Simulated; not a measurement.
The same group exchange along the group B, Al, Ga.

Isolated molecules relaxed with PBE0-D4/def2-TZVP; ΔE leaves out vibrations. CCSD(T)/CBS adds triple-zeta CCSD(T) − MP2 to the extrapolated MP2 energy (def2 sets, frozen cores). This one scheme is used for every species. Double bonds are as drawn, so ΔE can hold a change between cis and trans. For Ga outer-core shells are correlated without core-valence functions, which leaves a few kJ/mol of doubt a bond. Scalar relativity is left out up to krypton. Each species was taken in one conformer, which may not be the lowest. Close contacts that the SMILES don't draw, and that count in the energies: S···Ga 2.84 Å in `[CH3][GaH][SiH2]S`.

```json
{"reaction": "`CB[SiH2]S` + `C/N=C/S` → `CBS` + `C/N=C\\[SiH2]S`", "CCSD(T)/CBS(def2) (eV)": "-1.29"}
{"reaction": "`[CH3][AlH][SiH2]S` + `C/N=C/S` → `[CH3][AlH][SH]` + `C/N=C\\[SiH2]S`", "CCSD(T)/CBS(def2) (eV)": "-1.36"}
{"reaction": "`[CH3][GaH][SiH2]S` + `C/N=C/S` → `[CH3][GaH][SH]` + `C/N=C\\[SiH2]S`", "CCSD(T)/CBS(def2) (eV)": "?"}
```

(1) Fill in the missing values. (Best estimate.)

Largest T1 diagnostic: 0.013, for `[CH3][GaH][SiH2]S`.

Results:

(1) The program gave: `[CH3][GaH][SiH2]S` + `C/N=C/S` → `[CH3][GaH][SH]` + `C/N=C\[SiH2]S`: -1.08 eV.

Wall-clock times of runs on species here (8 to 12 atoms): PBE0-D4/def2-TZVP relaxation (8 runs), 16 to 85 s each on 2 to 4 threads; PBE0-D4/def2-TZVP vibrational analysis (5 runs), 62 s to 2.7 min each on 2 threads. They ran on various Arm Neoverse and Intel Xeon processors (where recorded). Some hosts were shared, so the times are rough. The program was a development build.
